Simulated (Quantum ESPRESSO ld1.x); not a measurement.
Md22+, configuration [Xe] 4f14 5d10 6s1.

Calculated with ld1.x of Quantum ESPRESSO 7.5: Dirac Kohn-Sham, relativistic LDA (MacDonald-Vosko exchange, VWN5 correlation), spin-unpolarised, spherical densities, point nucleus.

Energy parts (hartree):
part                     energy
total                 -35579.78
kinetic                46306.61
electron-nucleus      -92960.28
Hartree                11508.65
exchange-correlation    -434.77

Orbitals (lengths in bohr, moments of r in powers of bohr; r(90%) holds 90 % of the orbital's charge):
| orbital | occ. | eigenvalue (hartree) | r(90%) |
|---|---|---|---|
| 1s1/2 | 2 | -5348.4724 | 0.0222 |
| 2s1/2 | 2 | -1052.5013 | 0.0779 |
| 2p1/2 | 2 | -1017.7907 | 0.0669 |
| 2p3/2 | 4 | -795.0460 | 0.0822 |
| 3s1/2 | 2 | -287.9154 | 0.189 |
| 3p1/2 | 2 | -272.3310 | 0.181 |
| 3p3/2 | 4 | -219.6410 | 0.210 |
| 3d3/2 | 4 | -196.2809 | 0.186 |
| 3d5/2 | 6 | -186.1887 | 0.194 |
| 4s1/2 | 2 | -91.0199 | 0.393 |
| 4p1/2 | 2 | -83.8438 | 0.394 |
| 4p3/2 | 4 | -69.3605 | 0.447 |
| 4d3/2 | 4 | -58.3490 | 0.448 |
| 4d5/2 | 6 | -55.7722 | 0.463 |
| 4f5/2 | 6 | -41.2328 | 0.451 |
| 4f7/2 | 8 | -40.5029 | 0.458 |
| 5s1/2 | 2 | -34.9457 | 0.766 |
| 5p1/2 | 2 | -31.9074 | 0.789 |
| 5p3/2 | 4 | -27.8000 | 0.883 |
| 5d3/2 | 4 | -23.2917 | 0.942 |
| 5d5/2 | 6 | -22.6152 | 0.968 |
| 6s1/2 | 1 | -17.6545 | 1.36 |
| 6p1/2 | 0 | -16.3569 | 1.41 |
| 6p3/2 | 0 | -14.8926 | 1.54 |
| 7s1/2 | 0 | -10.7607 | 2.14 |

The highest occupied level is 6s1/2 at -480.40 eV. For comparison, the ionisation energy in NIST's Atomic Spectra Database is 486 eV (theoretical). In exact Kohn-Sham theory the highest level is minus the ionisation energy, but local and semilocal functionals leave it too shallow, through self-interaction and a potential that decays too fast; potentials with the right tail come closer.

Beside tabulated values, note that spin-unpolarised runs miss the spin-polarisation part of the exchange energy of open shells.

Timing: the run behind this took 0.89 s of wall time on one thread of Intel Xeon at 2.6 GHz. The host was shared with other jobs, which can slow a run.
